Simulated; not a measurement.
A set of 12 reactions (β-hydride elimination), with CCSD(T)/CBS values in kJ/mol:

```tsv
reaction	ΔE
`CO[SiH2]OC(C)=O` → `CC(=O)O[SiH3]` + `C=O`	214.3
`COB(O)S` → `OBS` + `C=O`	231.8
`C[O][Zn][NH2]` → `[NH2][ZnH]` + `C=O`	135.8
`CO[Si]OC` → `CO[SiH]` + `C=O`	254.4
`C[CH2][Ga]([Cl])[Cl]` → `[Cl][GaH][Cl]` + `C=C`	145.4
`C[O][GaH][CH3]` → `[CH3][GaH2]` + `C=O`	180.6
`C[O][In]([CH3])[SH]` → `[CH3][InH][SH]` + `C=O`	141.3
`CBN(C)C` → `BC` + `C=NC`	265.4
`CNB(F)[SiH3]` → `FB[SiH3]` + `C=N`	270.9
`C[N](C)[In]([NH2])[OH]` → `[NH2][InH][OH]` + `C=NC`	110.0
`CO[Si](O)(O)O` → `O[SiH](O)O` + `C=O`	218.8
`[BH2][GaH][O]CC` → `[BH2][GaH2]` + `CC=O`	156.2
```

Gas-phase electronic energies from the program, PBE0-D4/def2-TZVP geometries. CCSD(T)/CBS is the MP2 limit (def2-TZVPP, def2-QZVPP) plus CCSD(T) − MP2 in def2-TZVPP, frozen cores. This one scheme is used for every species. Functionals use def2-TZVPP. B3LYP here is the variant with VWN-RPA as its local correlation; programs differ in this. def2 core potentials past Kr. For Ga, In outer-core shells are correlated without core-valence functions, which leaves a few kJ/mol of doubt a bond. Scalar relativity is left out up to krypton. One conformer a species, not always the lowest.

Question: Give the mean, mean absolute and largest difference (level minus CCSD(T)/CBS, kJ/mol) for: r2SCAN-D4, B3LYP-D4, ωB97M-V, B2PLYP, PBE, r2SCAN, PBE0, B3LYP, HF/def2-TZVPP, MP2/def2-TZVPP, HF/def2-QZVPP, MP2/def2-QZVPP, SCS-MP2/def2-QZVPP, MP2/CBS(def2). (Estimate.)

Answer: the program gave:
```
             level   mean  mean absolute  largest
         r2SCAN-D4    3.4            5.9     13.9
          B3LYP-D4   -9.4            9.4    -18.1
           ωB97M-V   -3.0            5.4    -11.3
            B2PLYP  -12.5           12.5    -19.4
               PBE  -13.1           13.2    -22.5
            r2SCAN    0.9            4.9    -11.4
              PBE0   -1.2            5.4     12.9
             B3LYP  -22.9           22.9    -35.6
     HF/def2-TZVPP  -31.5           31.5    -43.8
    MP2/def2-TZVPP    4.9            4.9      9.9
     HF/def2-QZVPP  -31.2           31.2    -43.8
    MP2/def2-QZVPP    8.7            8.7     12.0
SCS-MP2/def2-QZVPP   -4.8            4.8     -6.9
     MP2/CBS(def2)   11.4           11.4     15.5
```

The largest T1 diagnostic in the set is 0.016, for `C[O][Zn][NH2]` (customary mark 0.02).

CCSD(T)/CBS is a level of theory with its own doubt, and the functionals carry their triple-zeta basis error, so these figures describe this set and don't rank the functionals.

Wall-clock times of runs on species here (4 to 15 atoms): PBE0-D4/def2-TZVPP single point (29 runs), 0.35 to 5.5 s each on 2 to 4 threads, plus one NVIDIA H100 GPU for 4 of the runs; B97M-V/def2-TZVPP single point (25 runs), 1.1 to 15 s each on 2 to 4 threads, plus one NVIDIA H100 GPU for 2 of the runs; MP2/def2-QZVPP single point (20 runs), 4.1 to 33 s each on 2 to 4 threads, plus one NVIDIA H100 GPU for 5 of the runs; PBE0-D4/def2-TZVP vibrational analysis (25 runs), 4 s to 3.9 min each on 2 to 4 threads, plus one NVIDIA H100 GPU for 3 of the runs. They ran on various AMD EPYC and Arm Neoverse processors (where recorded). Some hosts and some GPUs were shared with other jobs. The program was a development build.
